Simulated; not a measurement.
Results of a calculation; reference values are marked as such.
Neutral hafnium, 72 electrons, occupied as [Kr] 4d10 4f14 5s2 5p4 5d2 6s2 7s2 (not the ground configuration). Code: a radial shooting solver on a logarithmic mesh with Libxc functionals. Model: Dirac Kohn-Sham, LDA (Slater exchange, VWN5 correlation), spin-unpolarised, spherical densities, finite nucleus; open shells fill j = l - 1/2 first; Fermi nuclear charge, rms radius 5.347 fm.

Unscreened Slater integrals over Kohn-Sham orbitals (hartree). Large and small components are both included. Empty in this configuration: 5d5/2.

F0(7s1/2,7s1/2): 0.12774
F0(7s1/2,6s1/2): 0.15907
G0(7s1/2,6s1/2): 0.0077841
F0(7s1/2,5d3/2): 0.16516
G2(7s1/2,5d3/2): 0.0084695
F0(7s1/2,4f7/2): 0.17214
G3(7s1/2,4f7/2): 0.0022326
F0(7s1/2,5d5/2): 0.16485
G2(7s1/2,5d5/2): 0.0087073
F0(6s1/2,6s1/2): 0.31878
F0(6s1/2,5d3/2): 0.36810
G2(6s1/2,5d3/2): 0.099650
F0(6s1/2,4f7/2): 0.41698
G3(6s1/2,4f7/2): 0.015699
F0(6s1/2,5d5/2): 0.36580
G2(6s1/2,5d5/2): 0.10498
F0(5d3/2,5d3/2): 0.48749
F2(5d3/2,5d3/2): 0.25344
F0(5d3/2,4f7/2): 0.62591
F2(5d3/2,4f7/2): 0.15338
G3(5d3/2,4f7/2): 0.056303
G5(5d3/2,4f7/2): 0.043169
F0(5d3/2,5d5/2): 0.48107
F2(5d3/2,5d5/2): 0.24997
G2(5d3/2,5d5/2): 0.24977
G4(5d3/2,5d5/2): 0.16476
F0(4f7/2,4f7/2): 1.3837
F2(4f7/2,4f7/2): 0.65767
F4(4f7/2,4f7/2): 0.41256
F6(4f7/2,4f7/2): 0.29678
F0(4f7/2,5d5/2): 0.61136
F2(4f7/2,5d5/2): 0.14582
F4(4f7/2,5d5/2): 0.069877
G1(4f7/2,5d5/2): 0.062595
G3(4f7/2,5d5/2): 0.052393
G5(4f7/2,5d5/2): 0.040290
F0(5d5/2,5d5/2): 0.47494
F2(5d5/2,5d5/2): 0.24691
F4(5d5/2,5d5/2): 0.16283

Run time: the run behind this took 0.25 s of wall time on one thread (processor not recorded).
